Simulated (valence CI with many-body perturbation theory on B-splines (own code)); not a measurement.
Hyperfine factors and g values of Lr XXI

Calculated by configuration interaction combined with many-body perturbation theory (CI+MBPT): five valence electrons over a frozen Dirac-Fock core [Xe] 4f14 5d10, radial functions for each j: 7 s, 7 p, 7 d, 7 f, 4 g, 2 h, with the one-electron correlation potential Σ1 (screened to all orders), the two-electron term Σ2, the three-electron term Σ3, Breit, model QED; selected single and double excitations, second order for the rest, scaled by the run's own slope (own B-spline code, finite nucleus).

No measured spectrum was set against this ion. As an estimate, terms of the open shell hold to a few per cent of their energy, and close levels can change places. Core correlation moves these levels by up to 21000 cm⁻¹, and in measured spectra 5 to 20 % of such shifts remained as error; rates that hang on mixing are uncertain with them. Among the levels kept, up to 550 cm⁻¹ of a level comes from second order outside the variational space, and about a tenth of that is noise between levels of different J, which matters for small intervals.

A/g_I is the dipole constant over the nuclear g factor μ/I (μ in nuclear magnetons, uniformly magnetised nucleus), B/Q the quadrupole constant per barn. Both hold the static response of the core; the bare values leave it out. Large factors of s and p1/2 electrons are usually good to 5 to 10 %; those of open d and f shells near neutrality can be off by tens of per cent, and small factors of p3/2, d and f electrons come from cancelling terms and can be off by a factor of two or in sign, in half-filled shells by more. B is blank for J = 1/2, where it vanishes, and for nearly pure S terms. Energies count from the lowest level.

Levels are named by their leading jj configuration (3d3/2^4 stands for four electrons in 3d with j = 3/2), which in mixed levels can hold well under half, so a name can repeat and another be missing. Letters in brackets count levels of one name in rising energy.

| Level | E (eV) | g | A/g_I (MHz) | A/g_I bare | B/Q (MHz/b) | B/Q bare |
| --- | --- | --- | --- | --- | --- | --- |
| (5f5/2^3 6s^2) J=9/2 | 0.000 | 0.791 | 2580 | 2580 | 757 | 640 |
| (5f5/2^3 6s^2) J=3/2 | 2.386 | 0.769 | 1910 | 1870 | -390 | -360 |
| (5f5/2^2 5f7/2 6s^2) J=11/2 [a] | 3.395 | 0.976 | 2040 | 2350 | 1570 | 1100 |
| (5f5/2^3 6s^2) J=5/2 | 3.983 | 0.776 | 2720 | 2590 | 783 | 608 |
| (5f5/2^2 5f7/2 6s^2) J=9/2 [a] | 4.927 | 1.009 | 2070 | 2580 | -1520 | -1190 |
| (5f5/2^2 5f7/2 6s^2) J=13/2 | 5.416 | 1.046 | 1900 | 2440 | 3720 | 2590 |
| (5f5/2^2 5f7/2 6s^2) J=3/2 [a] | 5.610 | 1.364 | 890 | 1990 | -1150 | -974 |
| (5f5/2^2 5f7/2 6s^2) J=5/2 [a] | 5.657 | 0.966 | 2020 | 2190 | -2990 | -2280 |
| (5f5/2^2 5f7/2 6s^2) J=7/2 [a] | 5.911 | 1.012 | 2090 | 2560 | -3280 | -2480 |
| (5f5/2^2 5f7/2 6s^2) J=15/2 | 6.792 | 1.078 | 1780 | 2470 | 6470 | 4490 |
| (5f5/2^2 5f7/2 6s^2) J=7/2 [b] | 6.814 | 1.066 | 1780 | 2140 | 1850 | 1270 |
| (5f5/2^2 5f7/2 6s^2) J=11/2 [b] | 7.752 | 1.068 | 1750 | 2280 | 2370 | 1520 |
| (5f5/2^2 5f7/2 6s^2) J=3/2 [b] | 7.758 | 1.056 | 1880 | 2540 | 726 | 651 |
| (5f5/2^2 5f7/2 6s^2) J=1/2 | 7.783 | 0.290 | 4320 | 4700 |  |  |
| (5f5/2^2 5f7/2 6s^2) J=5/2 [b] | 7.811 | 1.140 | 1850 | 2660 | 2750 | 2080 |
| (5f5/2^2 5f7/2 6s^2) J=9/2 [b] | 8.206 | 1.142 | 1620 | 2280 | 2020 | 1300 |
| (5f5/2 5f7/2^2 6s^2) J=13/2 [a] | 8.295 | 1.007 | 2030 | 2230 | 4410 | 3270 |
| (5f5/2 5f7/2^2 6s^2) J=9/2 [a] | 9.416 | 1.074 | 1880 | 2430 | -1760 | -1280 |
| (5f5/2 5f7/2^2 6s^2) J=7/2 [a] | 9.660 | 1.050 | 1770 | 2010 | -2930 | -2150 |
| (5f5/2 5f7/2^2 6s^2) J=15/2 | 9.666 | 1.064 | 1800 | 2210 | 6610 | 4730 |
| (5f5/2 5f7/2^2 6s^2) J=11/2 [a] | 9.963 | 1.067 | 1730 | 2040 | 1430 | 947 |
| (5f5/2 5f7/2^2 6s^2) J=3/2 [a] | 10.035 | 1.243 | 1370 | 1730 | -428 | -236 |
| (5f5/2 5f7/2^2 6s^2) J=5/2 [a] | 10.830 | 1.182 | 1840 | 2410 | -3360 | -2500 |
| (5f5/2 5f7/2^2 6s^2) J=9/2 [b] | 11.212 | 1.043 | 2030 | 2210 | 2580 | 1890 |
| (5f5/2 5f7/2^2 6s^2) J=7/2 [b] | 11.359 | 1.352 | 985 | 2130 | 5540 | 3890 |
| (5f5/2 5f7/2^2 6s^2) J=1/2 | 11.388 | 0.370 | 7590 | 7050 |  |  |
| (5f5/2 5f7/2^2 6s^2) J=11/2 [b] | 11.433 | 1.123 | 1740 | 2390 | 782 | 493 |
| (5f5/2 5f7/2^2 6s^2) J=13/2 [b] | 11.908 | 1.060 | 2000 | 2470 | 4050 | 3040 |
| (5f5/2 5f7/2^2 6s^2) J=3/2 [b] | 12.131 | 1.018 | 1150 | 1590 | 2810 | 2010 |
| (5f5/2 5f7/2^2 6s^2) J=17/2 | 12.340 | 1.057 | 1820 | 2240 | 11000 | 7960 |
| (5f5/2 5f7/2^2 6s^2) J=5/2 [b] | 12.768 | 1.007 | 2800 | 3350 | -187 | -100 |
| (5f7/2^3 6s^2) J=15/2 | 13.471 | 1.061 | 1790 | 1960 | 6170 | 4520 |
| (5f7/2^3 6s^2) J=9/2 | 13.579 | 1.126 | 1930 | 2390 | -1170 | -810 |
| (5f5/2 5f7/2^2 6s^2) J=7/2 [c] | 14.547 | 1.001 | 1530 | 1280 | 7770 | 5710 |
| (5f5/2^2 6s^2 6p1/2) J=9/2 | 14.725 | 0.832 | 34500 | 33100 | 3350 | 2480 |
| (5f5/2 5f7/2^2 6s^2) J=7/2 [d] | 14.830 | 1.094 | -804 | 57.3 | 2150 | 1550 |
| (5f7/2^3 6s^2) J=3/2 | 15.195 | 1.076 | 1580 | 1780 | -3550 | -2550 |
| (5f5/2 5f7/2^2 6s^2) J=9/2 [c] | 15.239 | 1.064 | 2760 | 3190 | 1570 | 1300 |
| (5f7/2^3 6s^2) J=11/2 | 15.252 | 1.101 | 1580 | 1920 | 1260 | 956 |
| (5f7/2^3 6s^2) J=5/2 | 16.155 | 1.123 | 2660 | 3290 | 5090 | 3630 |

Cost: the run behind this took 19 min of wall time on one thread of Intel Xeon at 2.3 GHz. The host was shared with other jobs.
